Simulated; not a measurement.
Species: ZrO$_{2}$, charge 0, triplet. This triplet is an excited state, 2.2 eV above the singlet at CCSD(T)/def2-QZVPP. ZrO2 (parent SMILES [O]=[Zr]=[O], triplet).
B3LYP-D3(BJ)/def2-TZVP minimum from the program:
```xyz
3

Zr     0.1927     0.1373     0.2380
O      0.6032    -0.1057    -1.4665
O     -1.5668    -0.5808     0.2763
```
Charge 0, spin multiplicity 3.

Total energies in def2-SVP, 16 correlated electrons, 6 frozen orbitals. UHF or UKS for unpaired electrons; spin-orbit terms are left out. Correlated methods leave the cores frozen (noble-gas shells, and filled d and f shells in the p block). Past Kr the def2 sets carry scalar-relativistic core potentials. The T1 diagnostic of O2Zr (parent SMILES [O]=[Zr]=[O], triplet) reaches 0.049 in the sets run. The spin of O2Zr (parent SMILES [O]=[Zr]=[O], triplet) was assumed, and the state is the lowest solution found for it.

```json
[
 {"method": "HF", "program": "unnamed code", "energy (Eh)": "-196.10574", "minus CCSDT(Q) (mEh)": "469.08"},
 {"method": "MP2", "program": "unnamed code", "energy (Eh)": "-196.55291", "minus CCSDT(Q) (mEh)": "21.91"},
 {"method": "CCSD", "program": "unnamed code", "energy (Eh)": "-196.54574", "minus CCSDT(Q) (mEh)": "29.08"},
 {"method": "CCSD(T)", "program": "unnamed code", "energy (Eh)": "-196.56986", "minus CCSDT(Q) (mEh)": "4.96"},
 {"method": "CCSDT(Q)", "program": "unnamed code", "energy (Eh)": "-196.57482", "minus CCSDT(Q) (mEh)": "0.00"}
]
```

Rough core times of the program's runs on a shared machine: CCSD(T) 80 s, CCSDT(Q) 9 min.
